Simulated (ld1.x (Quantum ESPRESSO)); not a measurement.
**Pseudopotential generation for niobium: TM, BLYP, scalar-relativistic.**

* Element: niobium
* Generator: ld1.x (Quantum ESPRESSO) 7.5
* Type: norm-conserving Troullier–Martins (Kleinman–Bylander form)
* Functional: BLYP
* Relativity: scalar-relativistic
* Frozen core: [Ar] 3d10
* Valence charge: 13
* Reference configuration: 4s2 4p6 4d4 5s0.5 5p0.5
* Partial waves: 4s (bound): rc 2.05 bohr; 4p (bound): rc 1.50 bohr; 4d (bound): rc 2.25 bohr
* Local potential: all-electron potential smoothed inside 1.30 bohr (lloc = -1)
* Core correction: a·sin(br)/r model core inside 0.90 bohr

Occupied shells without a wave of their own: 5p, 5s. They enter only through the test configuration that unscreens the potential, and ld1.x also counts them in the model core charge.

All-electron outer shells of the reference configuration (BLYP, scalar-relativistic, ld1.x):

| shell | level (eV) | outermost node (bohr) | outermost maximum (bohr) |
| --- | --- | --- | --- |
| 3p | -347.28 | 0.17 | 0.39 |
| 3d | -196.84 | – | 0.33 |
| 4s | -58.92 | 0.53 | 1.02 |
| 4p | -35.02 | 0.54 | 1.12 |
| 5s | -4.37 | 1.40 | 3.04 |
| 4d | -3.51 | 0.55 | 1.49 |
| 5p | -1.39 | 1.62 | 4.21 |

Q: Does this generation succeed?

A: No. ld1.x (Quantum ESPRESSO) 7.5 stopped with "run_pseudo: Errors in PS-KS equation": the pseudo-atom solver did not find the valence states with the expected number of nodes, which is the usual sign of a ghost state. Before that it printed "Warning: n=2, l=0 expected 1 nodes, found 2".

The run behind this lasted 1.2 s of wall time on one thread (processor not recorded).
